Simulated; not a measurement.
Consider the redistribution: `[O]=[Nb]([OH])([F])[Cl]` + `[CH3][Zn][N](C)C` → `[CH3][Nb](=[O])([OH])[F]` + `C[N](C)[Zn][Cl]`.

Calculated with an electronic-structure code (gas phase, PBE0-D4/def2-TZVP geometries, no zero-point term in ΔE). CBS: MP2 limit from def2 TZ/QZ plus the TZ coupled-cluster correction, frozen cores. Functionals use def2-TZVPP. def2 core potentials past Kr. For Nb outer-core shells are correlated without core-valence functions, which leaves a few kJ/mol of doubt a bond. Scalar relativity is left out up to krypton. One conformer a species, not always the lowest.

```csv
level,ΔE (kJ/mol)
PBE-QIDH,26.3
PBE0,26.4
```

**Question.** What does CCSD(T)/CBS give? (An estimate is asked.)

**Answer.** The calculation gave: +19.2 kJ/mol. The listed levels differ from it by 7.1, 7.2 kJ/mol.

**Question.** What do rigid-rotor, harmonic-oscillator terms from PBE0-D4/def2-TZVP frequencies (298.15 K, 1 bar) make of the CCSD(T)/CBS value? (Estimate.)

**Answer.** The program gave: ΔZPE = -1.7 kJ/mol, ΔH = +17.9 kJ/mol, ΔS = -12 J/(mol·K), ΔG = +21.3 kJ/mol. Modes under 50 cm⁻¹ make the entropy rough.

Largest T1 diagnostic among the species: 0.022, so the coupled-cluster value is less sure than usual.

Leaving LDA and LC-ωPBE aside and taking each functional with its dispersion term where it has one, the values, not all of them listed here, spread over 20.0 kJ/mol, from BHLYP-D4 to revPBE-D4. LDA lies +3.8 kJ/mol from PBE without D4. In def2-TZVPP, CCSD(T) changes the Hartree–Fock value by +28.8 kJ/mol (the triples alone add +7.1 kJ/mol) and MP2 by +41.7 kJ/mol.

Wall-clock times of runs on species here (6 to 14 atoms): revPBE-D4/def2-TZVPP single point (4 runs), 1.6 to 5.5 s each on 2 to 8 threads; PBE0-D4/def2-TZVP vibrational analysis (4 runs), 46 s to 2.3 min each on 2 to 8 threads, plus one NVIDIA H100 GPU for 2 of the runs. They ran on various AMD EPYC, Arm Neoverse and Intel Xeon processors (where recorded). Some hosts and some GPUs were shared, so the times are rough. The program was a development build.
